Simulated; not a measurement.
All-electron atom: Lu+ in [Xe] 4f14 6s2. All-electron calculation, non-relativistic Kohn-Sham, PBE, spin-polarised, spherical densities, point nucleus; relativity is left out, which matters for an element this heavy. Program: a radial shooting solver on a logarithmic mesh with Libxc functionals.

Normalised radial functions P(r) = r R(r), r in bohr:

| r | 5p | 4f |
|---|---|---|
| 0.003831 | 0.0083 | 0.0000 |
| 0.005192 | 0.0146 | 0.0000 |
| 0.007094 | 0.0254 | 0.0000 |
| 0.009614 | 0.0425 | 0.0000 |
| 0.01303 | 0.0689 | 0.0001 |
| 0.0178 | 0.1076 | 0.0005 |
| 0.02412 | 0.1552 | 0.0014 |
| 0.03269 | 0.2025 | 0.0042 |
| 0.04466 | 0.2252 | 0.0122 |
| 0.06053 | 0.1829 | 0.0322 |
| 0.08204 | 0.0452 | 0.0790 |
| 0.1121 | -0.1693 | 0.1807 |
| 0.1519 | -0.3179 | 0.3612 |
| 0.2059 | -0.2247 | 0.6307 |
| 0.2812 | 0.1457 | 0.9471 |
| 0.3811 | 0.4651 | 1.1752 |
| 0.5207 | 0.3350 | 1.2024 |
| 0.7057 | -0.2309 | 1.0200 |
| 0.9564 | -0.7932 | 0.7331 |
| 1.307 | -0.9595 | 0.4433 |
| 1.771 | -0.7126 | 0.2271 |
| 2.4 | -0.3499 | 0.0942 |
| 3.279 | -0.1071 | 0.0293 |
| 4.443 | -0.0194 | 0.0065 |
| 6.022 | -0.0017 | 0.0009 |
| 8.227 | 0.0000 | 0.0000 |
| 11.15 | 0.0000 | 0.0000 |

5p: eigenvalue -39.223 eV, 3 radial nodes at r = 0.0881, 0.253, 0.632 bohr, <r> = 1.43 bohr, 90 % of the charge inside 2.10 bohr. 4f: eigenvalue -24.591 eV, 0 radial nodes, <r> = 0.691 bohr, 90 % of the charge inside 1.18 bohr.

Run time: the calculation behind this needed 0.64 s (wall time) on one thread (processor not recorded).
